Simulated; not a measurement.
Reaction (formal exchange of groups at a C–Al bond): `I[CH2][Al]1[CH2][CH2]1` + `[F][InH2]` → `[F][InH][CH2]I` + `[CH2]1[CH2][AlH]1`

Program: an electronic-structure code. Geometries: PBE0-D4/def2-TZVP. ΔE: electronic, gas phase. CBS: MP2 limit from def2 TZ/QZ plus the TZ coupled-cluster correction, frozen cores. Functionals use def2-TZVPP. B3LYP here is the variant with VWN-RPA as its local correlation; programs differ in this. Elements past krypton have def2 core potentials. For I, In outer-core shells are correlated without core-valence functions, which leaves a few kJ/mol of doubt a bond. Each species was taken in one conformer, which may not be the lowest. Close contacts that the SMILES don't draw, and that count in the energies: Al···I 2.87 Å in `I[CH2][Al]1[CH2][CH2]1`.

`I[CH2][Al]1[CH2][CH2]1`:

Z-matrix (Å, degrees):
```
C
Al 1 1.943
I 1 2.192 2 87.6
H 1 1.087 2 120.6 3 -106.3
H 1 1.087 2 120.7 3 106.3
C 2 1.901 1 155.0 3 97.2
C 2 1.901 1 155.0 3 -97.2
H 6 1.089 2 122.4 1 67.9
H 6 1.088 2 122.2 1 -83.7
H 7 1.089 2 122.4 1 -67.9
H 7 1.088 2 122.1 1 83.7
```

`[F][InH2]`:

Cartesian coordinates in Å:
```
F -0.215 -0.539 -1.669
In 0.024 0.059 0.183
H 1.068 -0.996 1.017
H -0.876 1.476 0.469
```

`[F][InH][CH2]I`:

```xyz
7

F    -2.364   -0.803    0.148
In   -0.997    0.602    0.072
C     0.910   -0.335    0.294
I     1.536   -0.496   -1.764
H    -1.619    2.151   -0.227
H     0.849   -1.350    0.676
H     1.684    0.233    0.802
```

`[CH2]1[CH2][AlH]1`:

Z-matrix (Å, degrees):
```
C
Al 1 1.905
C 1 1.585 2 65.4
H 1 1.089 2 122.0 3 -104.9
H 1 1.089 2 122.1 3 104.9
H 2 1.574 1 155.4 3 180.0
H 3 1.089 1 114.7 2 115.6
H 3 1.089 1 114.7 2 -115.6
```

(1) Is it downhill or uphill in electronic energy at CCSD(T)/CBS, and by how much? (Estimate.)

(2) What do these levels give: B3LYP-D4, B2PLYP, PBE, B3LYP, HF/def2-TZVPP, MP2/def2-TZVPP, CCSD(T)/def2-TZVPP, HF/def2-QZVPP, MP2/def2-QZVPP, SCS-MP2/def2-QZVPP, MP2/CBS(def2), CCSD/CBS(def2)? (An estimate is asked.)

Largest T1 diagnostic among the species: 0.016.

## Answers

(1) The program gave: Uphill: ΔE = +0.23 eV.

(2) The calculation gave: B3LYP-D4 0.28, B2PLYP 0.25, PBE 0.31, B3LYP 0.26, HF/def2-TZVPP 0.23, MP2/def2-TZVPP 0.23, CCSD(T)/def2-TZVPP 0.26, HF/def2-QZVPP 0.23, MP2/def2-QZVPP 0.20, SCS-MP2/def2-QZVPP 0.20, MP2/CBS(def2) 0.19, CCSD/CBS(def2) 0.21 eV.

Wall times of runs on species here (4 to 11 atoms): PBE0-D4/def2-TZVPP single point (4 runs), 0.9 to 5.5 s each on 2 to 4 threads; B3LYP-D4/def2-TZVPP single point (4 runs), 1 to 8.5 s each on 2 to 4 threads; PBE0-D4/def2-TZVP relaxation (4 runs), 6 s to 2 min each on 2 to 4 threads; CCSD(T)/def2-QZVPP single point, 46 s on 2 threads; PBE0-D4/def2-TZVP vibrational analysis (3 runs), 18 s to 3.4 min each on 2 threads; CCSD(T)/def2-TZVPP single point (4 runs), 5.5 s to 6.2 min each on 2 to 4 threads. They ran on Arm Neoverse V1 or Arm Neoverse V2 (where recorded). Some hosts were shared, and the program was a development build.
